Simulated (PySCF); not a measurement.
The PySCF input:
```python
from pyscf import gto, scf

mol = gto.M(
    atom='''
Cl   -0.00000000   -0.00000000   -1.69095804
I     0.00000000    0.00000000    0.54238277
''',
    basis='def2-svp',
    ecp={'I': 'def2-svp'},
    charge=1,
    spin=1,
    verbose=4,
)

mf = scf.UHF(mol)
mf.kernel()
```

### Question
Estimate the Mulliken (on the basis functions themselves) charges in atom order that HF/def2-SVP in PySCF returns for this input.

### Answer
Cl1 0.02, I2 0.98

### Question
What is the computed total energy (HF/def2-SVP)?

### Answer
-755.6336 Eh

These values belong to the state on which the SCF converged, which isn't shown to be the lowest.
